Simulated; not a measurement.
Born–Oppenheimer molecular dynamics of CH8ClNOSi (13 atoms, charge 0, multiplicity 1). It starts at the highest image of a converged band. Of that band: The profile has 2 maxima (images 2, 4) with wells between them (image 3): this band takes more than one step, which may be the mechanism or a detour left from its start path. A vibrational analysis at the climbing image gives one clearly imaginary mode, 95i cm⁻¹: a first-order saddle point.

Method: RKS B3LYP-D4/def2-SVP.

```yaml
ensemble: NVE (velocity Verlet)
time_step: 0.5 fs
steps_asked: 200
starting_velocities_drawn_for: 300 K
seed: 9192
```

First frame:

```xyz
13
Properties=species:S:1:pos:R:3
Si -0.538 0.114 1.151
N 0.403 -0.505 -0.331
C 0.315 0.344 -1.539
H -0.434 1.577 1.139
H -0.101 -0.692 2.307
O -2.133 -0.241 0.794
H 1.431 -0.349 0.121
Cl 2.449 0.576 1.207
H 0.203 -1.488 -0.540
H 0.804 1.298 -1.296
H -0.731 0.516 -1.832
H 0.859 -0.124 -2.371
H -2.526 -1.026 1.189
```

Q: What does the run give?

A: All steps were run.

```
steps done                                               : 200
time covered                                             : 100 fs
mean temperature over the second half                    : 198 K
spread of the potential energy over the second half      : 5.7 meV per atom
mean potential energy of the second half above the start : 11.4 meV per atom
```

The conserved energy stayed within 0.43 meV per atom of its start (net change 0.22 meV per atom), so the integration is sound. A run of 0.1 ps of so small a system gives no equilibrium averages. The orbitals stay closed-shell, which can raise the energy where a bond breaks towards radicals; this wasn't checked here.

Q: What happens to the structure?

A: The step under study would form Si1–Cl8, N2–H7 and break Si1–N2, H7–Cl8. These pairs go: Si1–Cl8 3.02 → 3.46 Å, N2–H7 1.13 → 1.73 Å, Si1–N2 1.86 → 1.77 Å, H7–Cl8 1.75 → 1.40 Å. In the last frame they stand as before the step (other bonds may differ from the relaxed reactants and products). It ends as CH7NOSi + ClH. Pairs count as bonded within 1.25 times the sum of covalent radii (0.12 Å more for H–H). Another seed would give other details.

Q: How do temperature and energy run in time?

A: 
| time (fs) | T (K) | potential energy less start (eV) | conserved less start (meV/atom) |
| --- | --- | --- | --- |
| 0.0 | 300 | 0.000 | 0.00 |
| 8.0 | 140 | 0.230 | 0.16 |
| 16.0 | 150 | 0.217 | 0.22 |
| 24.0 | 152 | 0.215 | 0.31 |
| 32.0 | 103 | 0.285 | 0.32 |
| 40.0 | 88 | 0.305 | 0.33 |
| 48.0 | 204 | 0.138 | 0.17 |
| 56.0 | 171 | 0.186 | 0.12 |
| 64.0 | 208 | 0.132 | 0.04 |
| 72.0 | 198 | 0.146 | 0.15 |
| 80.0 | 149 | 0.219 | 0.33 |
| 88.0 | 188 | 0.165 | 0.41 |
| 96.0 | 211 | 0.129 | 0.23 |

Time of the run: 5.2 min on 2 threads of AMD EPYC 9R45 96-Core Processor (Zen 5) (shared host), peak memory 0.3 GiB.
